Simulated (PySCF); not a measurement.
PySCF input for BHN, SMILES [B]=N, multiplicity 2, PBE0/def2-TZVPD. Geometry optimised at B3LYP-D3(BJ)/def2-TZVPD. The isomer is the one that the SMILES or the coordinates give; other isomers of the formula were not compared.

```python
import numpy as np
from pyscf import gto, scf, dft, lo
from pyscf.data import radii
from pyscf.prop.polarizability import uks as pol

mol = gto.M(
    atom='''
    B     0.00000000    0.00000000    0.83592253
    N     0.00000000    0.00000000   -0.39827534
    H     0.00000000    0.00000000   -1.39168532
    ''',
    basis='def2-TZVPD',
    charge=0,
    spin=1,
    max_memory=1600,
    verbose=4,
)
mf = dft.UKS(mol, xc='pbe0').density_fit(auxbasis='def2-universal-jkfit')
mf.grids.level = 3
mf.conv_tol = 1e-10
mf.max_cycle = 100
mf.kernel()
fine, coarse = mf.grids, dft.Grids(mol).set(level=1).build(with_non0tab=True)
for _ in range(3):  # follow internal instabilities
    mf.grids = coarse
    mo, _, stable, _ = mf.stability(return_status=True, nroots=4)
    mf.grids = fine
    if stable:
        break
    mf.kernel(mf.make_rdm1(mo, mf.mo_occ))
mf.analyze()

# [left out here: the lines that compute and print the populations, bond orders and multipoles]
```

Output:

```
PySCF version 2.14.0

[INPUT] verbose = 4
[INPUT] num. atoms = 3
[INPUT] num. electrons = 13
[INPUT] charge = 0
[INPUT] spin (= nelec alpha-beta = 2S) = 1
[INPUT] symmetry False subgroup None
[INPUT] Mole.unit = angstrom
[INPUT] Symbol           X                Y                Z      unit          X                Y                Z       unit  Magmom
[INPUT]  1 B      0.000000000000   0.000000000000   0.835922530000 AA    0.000000000000   0.000000000000   1.579664643054 Bohr   0.0
[INPUT]  2 N      0.000000000000   0.000000000000  -0.398275340000 AA    0.000000000000   0.000000000000  -0.752631314768 Bohr   0.0
[INPUT]  3 H      0.000000000000   0.000000000000  -1.391685320000 AA    0.000000000000   0.000000000000  -2.629904106378 Bohr   0.0

nuclear repulsion = 19.9232553653913
number of shells = 31
number of NR pGTOs = 115
number of NR cGTOs = 83
basis = def2-TZVPD
ecp = {}


[settings echo left out]
init E= -80.171318597677
  alpha nocc = 7  HOMO = -0.251002605937709  LUMO = -0.0107715737444794
  beta  nocc = 6  HOMO = -0.370096162687967  LUMO = -0.251002605937705

WARN: HOMO -0.251002605937709 >= LUMO -0.251002605937705

cycle= 1 E= -79.9786465961814  delta_E= 0.193  |g|= 0.371  |ddm|= 1.11
  alpha nocc = 7  HOMO = -0.236222882341499  LUMO = 0.0393384327648771
  beta  nocc = 6  HOMO = -0.219027826256765  LUMO = -0.147701280630535
  HOMO = -0.219027826257  LUMO = -0.147701280631  gap/eV = 1.94089
cycle= 2 E= -79.7941617766524  delta_E= 0.184  |g|= 0.725  |ddm|= 0.657
  alpha nocc = 7  HOMO = -0.314661964510219  LUMO = 0.0282482806164204
  beta  nocc = 6  HOMO = -0.316958398373068  LUMO = -0.121804970428107
  HOMO = -0.31466196451  LUMO = -0.121804970428  gap/eV = 5.24791
cycle= 3 E= -80.0428125354307  delta_E= -0.249  |g|= 0.0705  |ddm|= 0.374
  alpha nocc = 7  HOMO = -0.328124380469708  LUMO = 0.0313721122063143
  beta  nocc = 6  HOMO = -0.323064484435468  LUMO = -0.132548175499647
  HOMO = -0.323064484435  LUMO = -0.1325481755  gap/eV = 5.18421
cycle= 4 E= -80.0456348375408  delta_E= -0.00282  |g|= 0.017  |ddm|= 0.0742
  alpha nocc = 7  HOMO = -0.323144512128299  LUMO = 0.0319905904453055
  beta  nocc = 6  HOMO = -0.319859212739426  LUMO = -0.123289199607242
  HOMO = -0.319859212739  LUMO = -0.123289199607  gap/eV = 5.34894
cycle= 5 E= -80.0458794322815  delta_E= -0.000245  |g|= 0.00408  |ddm|= 0.0166
  alpha nocc = 7  HOMO = -0.323228303777286  LUMO = 0.0319123814571114
  beta  nocc = 6  HOMO = -0.321156669158688  LUMO = -0.122785072427201
  HOMO = -0.321156669159  LUMO = -0.122785072427  gap/eV = 5.39797
cycle= 6 E= -80.045924695384  delta_E= -4.53e-05  |g|= 0.00209  |ddm|= 0.00765
  alpha nocc = 7  HOMO = -0.322506068345441  LUMO = 0.0320084736218949
  beta  nocc = 6  HOMO = -0.321672449453713  LUMO = -0.121659723067257
  HOMO = -0.321672449454  LUMO = -0.121659723067  gap/eV = 5.44262
cycle= 7 E= -80.0459423159771  delta_E= -1.76e-05  |g|= 0.000395  |ddm|= 0.00726
  alpha nocc = 7  HOMO = -0.322417896797019  LUMO = 0.0320243863770404
  beta  nocc = 6  HOMO = -0.321824356056408  LUMO = -0.121681957589832
  HOMO = -0.321824356056  LUMO = -0.12168195759  gap/eV = 5.44615
cycle= 8 E= -80.0459428648184  delta_E= -5.49e-07  |g|= 9.19e-05  |ddm|= 0.00162
  alpha nocc = 7  HOMO = -0.322418879771659  LUMO = 0.032019595475699
  beta  nocc = 6  HOMO = -0.321850744154547  LUMO = -0.121668532024088
  HOMO = -0.321850744155  LUMO = -0.121668532024  gap/eV = 5.44724
cycle= 9 E= -80.0459428718046  delta_E= -6.99e-09  |g|= 1.4e-05  |ddm|= 0.000144
  alpha nocc = 7  HOMO = -0.322417389433899  LUMO = 0.0320210310729667
  beta  nocc = 6  HOMO = -0.321851867687347  LUMO = -0.121668636254597
  HOMO = -0.321851867687  LUMO = -0.121668636255  gap/eV = 5.44726
cycle= 10 E= -80.0459428719884  delta_E= -1.84e-10  |g|= 2.75e-06  |ddm|= 2.46e-05
  alpha nocc = 7  HOMO = -0.322416962151141  LUMO = 0.0320211728941189
  beta  nocc = 6  HOMO = -0.321851337310073  LUMO = -0.121668640402012
  HOMO = -0.32185133731  LUMO = -0.121668640402  gap/eV = 5.44725
cycle= 11 E= -80.0459428719956  delta_E= -7.23e-12  |g|= 6.36e-07  |ddm|= 8.25e-06
  alpha nocc = 7  HOMO = -0.32241719219702  LUMO = 0.0320211814498297
  beta  nocc = 6  HOMO = -0.321851543369869  LUMO = -0.121668778993902
  HOMO = -0.32185154337  LUMO = -0.121668778994  gap/eV = 5.44725
Extra cycle  E= -80.0459428719955  delta_E= 5.68e-14  |g|= 6.54e-07  |ddm|= 8.43e-07
converged SCF energy = -80.0459428719955  <S^2> = 0.76901931  2S+1 = 2.0189297
tot grids = 12776
uhf_internal: lowest eigs of H = [0.21866156 0.21866532 0.31429511 0.37840229]
<class 'pyscf.df.df_jk.DFUKS'> wavefunction is stable in the internal stability analysis
**** SCF Summaries ****
Total Energy =                         -80.045942871995550
Nuclear Repulsion Energy =              19.923255365391309
One-electron Energy =                 -147.016656211987339
Two-electron Energy =                   47.047457974600476
Two-electron Coulomb Energy =           58.247237767083554
[...]
MO #80  energy= 5.31247194857616   | 5.31666214884591   occ= 0 | 0
MO #81  energy= 6.18064524670957   | 6.18668439902478   occ= 0 | 0
MO #82  energy= 13.9586368802392   | 13.9892477701586   occ= 0 | 0
MO #83  energy= 32.2729524735123   | 32.2717333807524   occ= 0 | 0

To work with the spin densities directly, `use mulliken_meta_spin()` only printing them here.

 ** Mulliken spin pop alpha/beta on meta-lowdin orthogonal AOs **
 ** Mulliken Spin Density (per AO)  **
spin_pop of  0 B 1s        0.00018
spin_pop of  0 B 2s        0.54456
spin_pop of  0 B 3s        0.00177
spin_pop of  0 B 4s       -0.00001
spin_pop of  0 B 5s       -0.00001
spin_pop of  0 B 6s        0.00003
spin_pop of  0 B 2px       0.08669
spin_pop of  0 B 2py       0.08669
spin_pop of  0 B 2pz       0.43333
spin_pop of  0 B 3px       0.00006
spin_pop of  0 B 3py       0.00006
spin_pop of  0 B 3pz       0.00035
spin_pop of  0 B 4px      -0.00017
spin_pop of  0 B 4py      -0.00017
spin_pop of  0 B 4pz       0.00025
spin_pop of  0 B 3dxy     -0.00000
spin_pop of  0 B 3dyz     -0.00142
spin_pop of  0 B 3dz^2     0.00001
spin_pop of  0 B 3dxz     -0.00142
spin_pop of  0 B 3dx2-y2   -0.00000
spin_pop of  0 B 4dxy     -0.00000
spin_pop of  0 B 4dyz     -0.00000
spin_pop of  0 B 4dz^2     0.00007
spin_pop of  0 B 4dxz     -0.00000
spin_pop of  0 B 4dx2-y2   -0.00000
spin_pop of  0 B 5dxy     -0.00000
spin_pop of  0 B 5dyz     -0.00010
spin_pop of  0 B 5dz^2     0.00004
spin_pop of  0 B 5dxz     -0.00010
spin_pop of  0 B 5dx2-y2   -0.00000
spin_pop of  0 B 4f-3      0.00000
spin_pop of  0 B 4f-2     -0.00000
spin_pop of  0 B 4f-1     -0.00001
spin_pop of  0 B 4f+0      0.00018
spin_pop of  0 B 4f+1     -0.00001
spin_pop of  0 B 4f+2     -0.00000
spin_pop of  0 B 4f+3      0.00000
spin_pop of  1 N 1s        0.00000
spin_pop of  1 N 2s       -0.00334
spin_pop of  1 N 3s        0.00072
spin_pop of  1 N 4s        0.00030
spin_pop of  1 N 5s        0.00019
spin_pop of  1 N 6s        0.00003
spin_pop of  1 N 2px      -0.08405
spin_pop of  1 N 2py      -0.08405
spin_pop of  1 N 2pz       0.00446
spin_pop of  1 N 3px      -0.00058
spin_pop of  1 N 3py      -0.00058
spin_pop of  1 N 3pz       0.00007
spin_pop of  1 N 4px      -0.00000
spin_pop of  1 N 4py      -0.00000
spin_pop of  1 N 4pz      -0.00000
spin_pop of  1 N 3dxy     -0.00000
spin_pop of  1 N 3dyz     -0.00000
spin_pop of  1 N 3dz^2     0.00085
spin_pop of  1 N 3dxz     -0.00000
spin_pop of  1 N 3dx2-y2   -0.00000
spin_pop of  1 N 4dxy     -0.00000
spin_pop of  1 N 4dyz      0.00005
spin_pop of  1 N 4dz^2     0.00025
spin_pop of  1 N 4dxz      0.00005
spin_pop of  1 N 4dx2-y2   -0.00000
spin_pop of  1 N 5dxy     -0.00000
spin_pop of  1 N 5dyz     -0.00012
spin_pop of  1 N 5dz^2     0.00005
spin_pop of  1 N 5dxz     -0.00012
spin_pop of  1 N 5dx2-y2   -0.00000
spin_pop of  1 N 4f-3     -0.00000
spin_pop of  1 N 4f-2      0.00000
spin_pop of  1 N 4f-1     -0.00005
spin_pop of  1 N 4f+0      0.00021
spin_pop of  1 N 4f+1     -0.00005
spin_pop of  1 N 4f+2      0.00000
spin_pop of  1 N 4f+3     -0.00000
spin_pop of  2 H 1s        0.01462
spin_pop of  2 H 2s        0.00064
spin_pop of  2 H 3s        0.00003
spin_pop of  2 H 2px      -0.00023
spin_pop of  2 H 2py      -0.00023
spin_pop of  2 H 2pz       0.00001
spin_pop of  2 H 3px      -0.00005
spin_pop of  2 H 3py      -0.00005
spin_pop of  2 H 3pz       0.00016
 ** Mulliken Spin Density (per atom)  **
spin density of  0 B =      1.15085
spin density of  1 N =     -0.16575
spin density of  2 H =      0.01490
 ** Mulliken pop alpha/beta on meta-lowdin orthogonal AOs **
 ** Mulliken pop       alpha | beta **
pop of  0 B 1s        0.99992 | 0.99974
pop of  0 B 2s        0.74749 | 0.20293
pop of  0 B 3s        0.00277 | 0.00100
pop of  0 B 4s        0.00015 | 0.00016
pop of  0 B 5s        0.00031 | 0.00031
pop of  0 B 6s        0.00004 | 0.00001
pop of  0 B 2px       0.33669 | 0.25000
pop of  0 B 2py       0.33669 | 0.25000
pop of  0 B 2pz       0.58836 | 0.15503
pop of  0 B 3px       0.00053 | 0.00047
pop of  0 B 3py       0.00053 | 0.00047
pop of  0 B 3pz       0.00456 | 0.00421
pop of  0 B 4px       0.00022 | 0.00038
pop of  0 B 4py       0.00022 | 0.00038
pop of  0 B 4pz       0.00160 | 0.00135
pop of  0 B 3dxy      0.00000 | 0.00000
pop of  0 B 3dyz      0.00116 | 0.00259
pop of  0 B 3dz^2     0.00115 | 0.00114
pop of  0 B 3dxz      0.00116 | 0.00259
pop of  0 B 3dx2-y2    0.00000 | 0.00000
pop of  0 B 4dxy      0.00000 | 0.00000
pop of  0 B 4dyz      0.00000 | 0.00001
pop of  0 B 4dz^2     0.00016 | 0.00008
pop of  0 B 4dxz      0.00000 | 0.00001
pop of  0 B 4dx2-y2    0.00000 | 0.00000
pop of  0 B 5dxy      0.00000 | 0.00000
pop of  0 B 5dyz      0.00023 | 0.00033
pop of  0 B 5dz^2     0.00037 | 0.00033
pop of  0 B 5dxz      0.00023 | 0.00033
pop of  0 B 5dx2-y2    0.00000 | 0.00000
pop of  0 B 4f-3      0.00000 | 0.00000
pop of  0 B 4f-2      0.00000 | 0.00000
pop of  0 B 4f-1      0.00000 | 0.00001
pop of  0 B 4f+0      0.00032 | 0.00014
pop of  0 B 4f+1      0.00000 | 0.00001
pop of  0 B 4f+2      0.00000 | 0.00000
pop of  0 B 4f+3      0.00000 | 0.00000
pop of  1 N 1s        0.99996 | 0.99996
pop of  1 N 2s        0.61886 | 0.62220
pop of  1 N 3s        0.00227 | 0.00155
pop of  1 N 4s        0.00065 | 0.00035
pop of  1 N 5s        0.00020 | 0.00002
pop of  1 N 6s        0.00005 | 0.00002
pop of  1 N 2px       0.65872 | 0.74277
pop of  1 N 2py       0.65872 | 0.74277
pop of  1 N 2pz       0.65692 | 0.65246
pop of  1 N 3px       0.00049 | 0.00107
pop of  1 N 3py       0.00049 | 0.00107
pop of  1 N 3pz       0.00091 | 0.00084
pop of  1 N 4px       0.00001 | 0.00002
pop of  1 N 4py       0.00001 | 0.00002
pop of  1 N 4pz       0.00025 | 0.00026
pop of  1 N 3dxy      0.00000 | 0.00000
pop of  1 N 3dyz      0.00002 | 0.00002
pop of  1 N 3dz^2     0.00347 | 0.00262
pop of  1 N 3dxz      0.00002 | 0.00002
pop of  1 N 3dx2-y2    0.00000 | 0.00000
pop of  1 N 4dxy      0.00000 | 0.00000
pop of  1 N 4dyz      0.00035 | 0.00030
pop of  1 N 4dz^2     0.00046 | 0.00021
pop of  1 N 4dxz      0.00035 | 0.00030
pop of  1 N 4dx2-y2    0.00000 | 0.00000
pop of  1 N 5dxy      0.00000 | 0.00000
pop of  1 N 5dyz      0.00065 | 0.00077
pop of  1 N 5dz^2     0.00039 | 0.00034
pop of  1 N 5dxz      0.00065 | 0.00077
pop of  1 N 5dx2-y2    0.00000 | 0.00000
pop of  1 N 4f-3      0.00000 | 0.00000
pop of  1 N 4f-2      0.00000 | 0.00000
pop of  1 N 4f-1      0.00033 | 0.00038
pop of  1 N 4f+0      0.00135 | 0.00114
pop of  1 N 4f+1      0.00033 | 0.00038
pop of  1 N 4f+2      0.00000 | 0.00000
pop of  1 N 4f+3      0.00000 | 0.00000
pop of  2 H 1s        0.35975 | 0.34513
pop of  2 H 2s        0.00389 | 0.00325
pop of  2 H 3s        0.00247 | 0.00245
pop of  2 H 2px       0.00058 | 0.00081
pop of  2 H 2py       0.00058 | 0.00081
pop of  2 H 2pz       0.00044 | 0.00042
pop of  2 H 3px       0.00002 | 0.00007
pop of  2 H 3py       0.00002 | 0.00007
pop of  2 H 3pz       0.00051 | 0.00035
In total             7.00000 | 6.00000
 [note: PySCF takes these on meta-Lowdin orbitals]
 ** Mulliken atomic charges   ( Nelec_alpha | Nelec_beta ) **
charge of  0B =      0.10113  (     3.02486      1.87401 )
charge of  1N =     -0.37953  (     3.60689      3.77264 )
charge of  2H =      0.27840  (     0.36825      0.35335 )
Dipole moment(X, Y, Z, Debye): -0.00000, -0.00000, -0.26454
Mulliken charges [-0.2389  0.0055  0.2334] spin [0.8806 0.1086 0.0108]
lowdin charges [-0.0865  0.0795  0.007 ] spin [0.92   0.0741 0.0059]
meta_lowdin charges [ 0.1011 -0.3795  0.2784] spin [ 1.1508 -0.1657  0.0149]
bond order B1-N2: Mayer 3.076, Wiberg (Lowdin) 3.064
bond order B1-H3: Mayer 0.012, Wiberg (Lowdin) 0.327
bond order N2-H3: Mayer 0.978, Wiberg (Lowdin) 1.135
dipole / D [-0.     -0.     -0.2645] traceless quadrupole (Buckingham) / D A [[-2.1467 -0.     -0.    ]
 [-0.     -2.1467  0.    ]
 [-0.      0.      4.2933]]
ESP charges [ 0.3102 -0.7526  0.4425]
Isotropic polarizability 22.6268443812
Polarizability anisotropy 6.62839328884
```

The calculation finished and met its thresholds.
